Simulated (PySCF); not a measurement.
C2H5Se, charge -1, singlet, geometry from GFN2-xTB (a state made from the parent by changing its charge) (in this run its highest filled SCF level lies above zero, so its values depend strongly on the basis, on diffuse functions most of all); PySCF with B3LYP/6-31G, TDDFT.

Here is a job for PySCF.
```python
from pyscf import gto, scf, dft, tdscf

mol = gto.M(
    atom='''
C    -2.049316   -0.449025    0.161664
C    -0.642424   -1.000450    0.223639
Se    0.713727    0.376971   -0.100683
H    -2.237663   -0.014562   -0.818425
H    -2.780258   -1.241745    0.346591
H    -2.177574    0.332790    0.908070
H    -0.490681   -1.773447   -0.532838
H    -0.430091   -1.423206    1.208016
''',
    basis='6-31g',
    charge=-1,
    spin=0,
    verbose=3,
)

mf = dft.RKS(mol)
mf.xc = 'b3lyp'
mf.kernel()
td = mf.TDDFT()
td.nstates = 10
td.kernel()
td.analyze()
```

Task: What does PySCF print? Leave out banner, timings and long lists.

Result: 
```
converged SCF energy = -2480.45206591155
Excitation energies (eV)
[4.67998524 4.73370911 5.63827088 5.76880558 6.61087463 6.65026951
 6.65493943 6.69756605 7.15081223 7.23257464]

** Singlet excitation energies and oscillator strengths **
Excited State   1:      4.67999 eV    264.92 nm  f=0.0053
Excited State   2:      4.73371 eV    261.92 nm  f=0.0151
Excited State   3:      5.63827 eV    219.90 nm  f=0.0022
Excited State   4:      5.76881 eV    214.92 nm  f=0.0681
Excited State   5:      6.61087 eV    187.55 nm  f=0.0017
Excited State   6:      6.65027 eV    186.43 nm  f=0.0081
Excited State   7:      6.65494 eV    186.30 nm  f=0.0024
Excited State   8:      6.69757 eV    185.12 nm  f=0.0100
Excited State   9:      7.15081 eV    173.38 nm  f=0.0040
Excited State  10:      7.23257 eV    171.42 nm  f=0.0117
```
